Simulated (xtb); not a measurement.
F₂ (SMILES FF), singlet, geometry from GFN2-xTB, atoms displaced at random by about 0.06 Å a coordinate; GFN2-xTB (xtb).

A correct input:

Here is a job for xtb.
```
$ xtb mol.xyz --gfn 2 --chrg 0 --uhf 0 --opt --json

# file mol.xyz
2

F     -0.03779575    -0.06284078    -0.59921643
F      0.09574371    -0.10405183     0.74780603
```

It converges to -9.31936 Eh.

Edit:
```diff
-$ xtb mol.xyz --gfn 2 --chrg 0 --uhf 0 --opt --json
+$ xtb mol.xyz --gfn 2 --chrg 0 --uhf 0 --opt --charge=0 --json
```

**Question.** What happens when this is run?

**Answer.** An option is misspelt. The program ignores the option; the run is otherwise unchanged.

Edit:
```diff
-$ xtb mol.xyz --gfn 2 --chrg 0 --uhf 0 --opt --json
+$ xtb mol.xyz --gfn 2 --chrg 0 --uhf 0 --opt --alpb wter --json
```

**Question.** What does the program do after this edit?

**Answer.** The solvent name is misspelt. The program stops before any SCF cycle: `-1- solv_model_loadInternalParam: solvent: 'wter' is not parametrized`.

Edit:
```diff
-$ xtb mol.xyz --gfn 2 --chrg 0 --uhf 0 --opt --json
+$ xtb mol.xyz --gfn 3 --chrg 0 --uhf 0 --opt --json
```

**Question.** What happens when this is run?

**Answer.** --gfn 3 names no method. The program accepts it and gives the same energy as the correct input, -9.31936 Eh, so here the slip does no harm.
